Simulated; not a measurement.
System: C₂H₂Cl₂, charge 0, multiplicity 1. SMILES: C(/Cl)=C/Cl
Coordinates optimised at B3LYP-D3(BJ)/def2-TZVP:
```
C
C 1 1.3247
H 1 1.0801 2 120.58
H 2 1.0801 1 120.58 3 0.00
Cl 2 1.7206 4 114.38 1 180.00
Cl 1 1.7206 3 114.38 2 180.00
```
Charge 0, spin multiplicity 1.

Property: vertical triplet-singlet gap (E(triplet) - E(singlet); each state is the SCF solution reached for its spin), in kcal/mol. Cores are frozen in the correlated levels unless marked. UHF or UKS for open shells. No spin-orbit coupling. No relativistic terms. CBS marks a two-point X^-3 extrapolation of the correlation energy; Hartree-Fock from the larger set. The bracket is a focal-point correction in the basis named.

```tsv
level	program	vertical triplet-singlet gap (kcal/mol)	minus last row
HF/aug-cc-pV(D+d)Z	unnamed code	76.6	-22.4
HF/aug-cc-pV(Q+d)Z	unnamed code	75.8	-23.2
PBE/def2-TZVPD	unnamed code	92.1	-6.9
PBE0/def2-TZVPD	unnamed code	90.7	-8.3
wB97X-V/def2-TZVPD	unnamed code	95.6	-3.4
MP2/aug-cc-pV(D+d)Z	unnamed code	104.2	5.2
MP2/aug-cc-pV(T+d)Z	unnamed code	104.2	5.2
RI-MP2/CBS(aug-cc-pV(T+d)Z,aug-cc-pV(Q+d)Z)	unnamed code	105.0	6.0
SCS-MP2/aug-cc-pV(D+d)Z	unnamed code	104.8	5.8
SCS-MP2/aug-cc-pV(T+d)Z	unnamed code	105.3	6.3
CCSD/aug-cc-pV(D+d)Z	unnamed code	96.5	-2.5
CCSD/aug-cc-pV(T+d)Z	unnamed code	95.7	-3.3
CCSD(T)/aug-cc-pV(D+d)Z	unnamed code	98.6	-0.4
RI-MP2/CBS(aug-cc-pV(T+d)Z,aug-cc-pV(Q+d)Z)+[CCSD(T)-MP2]/aug-cc-pV(D+d)Z	unnamed code	99.4	0.4
RI-MP2/CBS(aug-cc-pV(T+d)Z,aug-cc-pV(Q+d)Z)+[CCSD(T)-MP2]/aug-cc-pV(T+d)Z	unnamed code	99.0	0.0
```
